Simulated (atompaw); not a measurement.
## Pseudopotential generation for P: PAW (atompaw), PBE, non-relativistic.

atompaw 4.2.0.5 was run on this input:

```
P 15
GGA-PBE loggrid 1500 logderivrange -3 5 201
3 3 0 0 0 0
3 1 3
0 0 0
c
c
v
c
v
1
1.65 1.35 1.15 1.35
y
0.05
n
y
1.55
n
custom polynom vanderbiltortho gaussian
2 0 troulliermartins
1.65
1.65
1.30
1.65
PWSCFOUT
UPFDX 0.0125d0 UPFXMIN -7.d0 UPFZMESH 15.d0
END
```

Command:

```bash
atompaw < P.input > P.log
```

Resulting log (summary file):

```
Completed calculations for P (AE)

 Exchange-correlation type: GGA, Perdew-Burke-Ernzerhof

 Radial integration grid is logarithmic
 r0 =   5.3031253E-04 h =   7.9546880E-03   n =      1500 rmax =   8.0000000E+01

 Non-relativistic calculation

 AEatom converged in  30 iterations
   nz     =  15.00
   delta  =       1.006524367156E-17

 All Electron Orbital energies:
  n  l      occupancy      energy
  1  0      2.0000000E+00 -1.5271589E+02
  2  0      2.0000000E+00 -1.2719752E+01
  3  0      2.0000000E+00 -1.0212851E+00
  2  1      6.0000000E+00 -9.1511441E+00
  3  1      3.0000000E+00 -4.0553194E-01

 Total energy
   Total                    :     -682.09396861715368

 ---
 Completed calculations for P (SC)

 Exchange-correlation type: GGA, Perdew-Burke-Ernzerhof

 Radial integration grid is logarithmic
 r0 =   5.3031253E-04 h =   7.9546880E-03   n =      1500 rmax =   8.0000000E+01

 Non-relativistic calculation

 SCatom converged in   1 iterations
   nz     =  15.00
   delta  =       2.346754874365E-19

 Valence Electron Orbital energies:
  n  l      occupancy      energy
   3  0      2.0000000E+00 -1.0212851E+00
   3  1      3.0000000E+00 -4.0553194E-01

 Total energy
   Total                    :     -682.09396861718596
   Valence                  :      -54.98930793952471

 PAW parameters:
       lmax =            1
         rc =    1.6616001824449453
        irc =         1013
   rc_shape =    1.3510551530700683
    rc_vloc =    1.1522590779859019
    rc_core =    1.3510551530700683
   Vloc: Norm-conserving Troullier-Martins with l= 2;e=   0.0000E+00
   Projector type: polynomial pseudization + Vanderbilt ortho.
   Gaussian compensation charge shape with gausstol =   1.0000E-04

 Number of basis functions     4
 No.   n  nodes  l      Energy         Cp coeff         Occ
  1    3    2    0   -0.1021285E+01  0.3662531E+03  0.2000000E+01
  2  999    3    0    0.5000000E-01  0.1020468E+03  0.0000000E+00
  3    3    1    1   -0.4055319E+00 -0.4957826E+02  0.3000000E+01
  4  999    2    1    0.1550000E+01 -0.3475298E+01  0.0000000E+00

 Eigenvalues of overlap operator (in the basis of projectors):
    1        2.57588268E-01
    2        4.44847535E-01
    3        3.13986408E+02
    4        3.58254731E+03

 Orbital leakage outside PAW augmentation regions
   orb  is_core?  %out_of_sphere
   1 0    T           0.00
   2 0    T           0.05
   3 0    F          58.44
   2 1    T           0.10
   3 1    F          73.98

 Summary of PAW energies
   Total valence energy     :    -54.98930981817743
   Smooth energy            :     32.06762575416340
   One center               :    -87.05693557234083
   Smooth kinetic           :      4.41971162055561
   Vloc energy              :     -0.35278396371925
   Smooth exch-corr         :     -3.68231281179259
   One-center xc            :    -42.16518849316859
```

Note: ghost state, extra bound levels that the all-electron valence spectrum of the same l lacks: s at -346.2 eV. A true bound ghost makes a file unfit for plane-wave use.

The run took about 0.27 s on one core of a shared server CPU.
